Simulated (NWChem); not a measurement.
Molecule: CH2FNO2Si; SMILES O[Si@@]1(F)N=CO1

```xyz
8

O      1.2864     1.3075     0.0651
Si     0.0034     0.3237    -0.0645
F     -1.3329     1.2113    -0.1134
N      0.1232    -1.0856    -1.1027
C      0.0021    -1.7190     0.0075
O     -0.1302    -0.9359     1.1213
H      1.1666     2.2098     0.3762
H     -0.0062    -2.8078     0.1672
```
Atoms are numbered in this order, from 1.

Computed with NWChem. The geometry was optimised at PBE0/def2-SVP. Atomic charges in e: unrestrained fits to the electrostatic potential beside Mulliken populations; buried atoms are poorly determined by the fit.

### Question
Predict the results for B3LYP/def2-SVP. Quantities: ESP O1; Mulliken O1; ESP Si2; Mulliken Si2; ESP F3; Mulliken F3; ESP N4; Mulliken N4; ESP C5; Mulliken C5; relative RMS misfit of the potential (%).

### Answer
```json
{
 "ESP O1": "-0.70",
 "Mulliken O1": "-0.35",
 "ESP Si2": "1.42",
 "Mulliken Si2": "0.88",
 "ESP F3": "-0.39",
 "Mulliken F3": "-0.31",
 "ESP N4": "-0.76",
 "Mulliken N4": "-0.33",
 "ESP C5": "0.57",
 "Mulliken C5": "0.27",
 "relative RMS misfit of the potential (%)": "16"
}
```
